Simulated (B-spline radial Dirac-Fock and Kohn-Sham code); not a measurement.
# Diagram lines of Ra¹⁸⁺

System: the Ra¹⁸⁺ ion in the configuration 1s2 2s2 2p6 3s2 3p6 3d10 4s2 4p6 4d10 4f14 5s2 5p6 5d2.

Level of theory: relaxed Dirac-Fock hole states (ΔSCF) with Breit and QED corrections and a finite nucleus; an atomic code on a B-spline grid. A line energy is the difference of two single-hole energies; the list is a selection of electric-dipole transitions between resolved j subshells. Electron correlation is not included.

```
 line  energy (eV)  wavelength (Å)
 K-O3     103809.9         0.11943
 K-O2     103764.1         0.11949
 Kβ2'     103044.2         0.12032
Kβ2''     102863.6         0.12053
  Kβ1     100127.2         0.12383
  Kβ3      99427.9         0.12470
  Kα1      88466.4         0.14015
  Kα2      85426.4         0.14514
  Lγ4      19137.5         0.64786
L1-O2      19091.7         0.64941
  Lγ3      18371.8         0.67486
L2-O1      18274.0         0.67847
  Lγ2      18191.2         0.68156
  Lγ1      17862.2         0.69411
  Lγ5      17286.1         0.71725
  Lβ3      15454.8         0.80224
  Lβ1      15241.0         0.81349
  Lβ7      15233.9         0.81387
  Lβ2      14855.9         0.83458
 Lβ15      14822.2         0.83648
```

Values without a named source are computed, but for edge energies of neutral atoms, which are taken from tables.
